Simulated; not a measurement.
All-electron atom: the curium ion Cm+ in [Rn] 5f7 7s2 (the NIST ground configuration).

Method: non-relativistic Kohn-Sham, PBE, spin-polarised, spherical densities, point nucleus; open shells are filled with parallel spins first (spin-orbit coupling, left out, can overturn this in heavy ions); relativity is left out, which matters for an element this heavy; computed with a radial shooting solver on a logarithmic mesh with Libxc functionals.

Energy parts (hartree):
total: -28396.9402
kinetic: 28391.4987
electron-nucleus: -67331.6148
Hartree: 11009.8503
exchange-correlation: -466.6745

Orbitals (lengths in bohr, moments of r in powers of bohr; <r^-3> diverges for s and p1/2; r(max) is where P^2 peaks):
orbital  occ.  eigenvalue (hartree)   r(max)       <r^4>      <r>  <r^-3>
1s down     1             -4033.478  0.01046   2.760e-07  0.01575       -
1s up       1             -4033.478  0.01046   2.760e-07  0.01575       -
2s up       1             -705.9526  0.05651  0.00004289  0.06580       -
2s down     1             -705.9495  0.05651  0.00004289  0.06580       -
2p up       3             -684.0318  0.04371  0.00002652  0.05546   32140
2p down     3             -684.0301  0.04371  0.00002652  0.05546   32140
3s up       1             -180.6729   0.1523    0.001361   0.1633       -
3s down     1             -180.6284   0.1523    0.001361   0.1633       -
3p up       3             -169.8490   0.1426    0.001175   0.1547    7343
3p down     3             -169.8082   0.1426    0.001175   0.1547    7344
3d up       5             -149.6253   0.1109   0.0007433   0.1338    1343
3d down     5             -149.5954   0.1109   0.0007431   0.1338    1343
4s up       1             -46.84604   0.3304     0.02551   0.3458       -
4s down     1             -46.82983   0.3304     0.02548   0.3457       -
4p up       3             -41.77396   0.3266     0.02600   0.3444    1936
4p down     3             -41.75652   0.3267     0.02596   0.3444    1936
4d up       5             -32.29751   0.3134     0.02641   0.3390   327.0
4d down     5             -32.27624   0.3135     0.02635   0.3389   326.9
4f up       7             -19.11017   0.2636     0.02534   0.3225   86.24
4f down     7             -19.07596   0.2638     0.02524   0.3224   86.22
5s up       1             -10.59453   0.6722      0.4309   0.7059       -
5s down     1             -10.44524   0.6708      0.4266   0.7039       -
5p up       3              -8.57819   0.6904      0.5144   0.7331   477.0
5p down     3              -8.42218   0.6887      0.5094   0.7309   481.9
5d up       5              -5.02396   0.7351      0.8087   0.8060   67.98
5d down     5              -4.85576   0.7326      0.8058   0.8039   68.74
6s up       1              -1.79906    1.429       10.57    1.561       -
6s down     1              -1.69383    1.447       11.48    1.591       -
6p up       3              -1.22300    1.557       17.19    1.742   77.90
6p down     3              -1.14046    1.584       19.15    1.786   71.61
5f up       7              -0.91666   0.8759       4.027    1.103   9.989
5f down     0              -0.75358   0.8736       4.873    1.132   9.745
7s up       1              -0.34097    3.553       432.3    3.944       -
7s down     1              -0.33057    3.643       471.7    4.032       -

The highest occupied level is 7s down at -8.995 eV. The configuration is held as typed, so some empty levels lie below it. The spin density at the nucleus is 0.613 e/bohr^3 (1s 0.006, 2s -0.468, 3s -1.168, 4s 0.182, 5s -4.864, 6s 6.220, 7s 0.704). Spin moment in Bohr magnetons: 7. Summed over all electrons, <r^2> = 88.69 bohr^2, which gives a Langevin (diamagnetic) susceptibility term of -70.2 x 10^-6 cm^3/mol. The density falls to 0.001 e/bohr^3 at r = 5.16 bohr. Virial ratio -V/T = 2.00019. The electron density at the nucleus is 6.396e+05 e/bohr^3.

The calculation behind this needed 0.49 s (wall time) on one thread (processor not recorded).
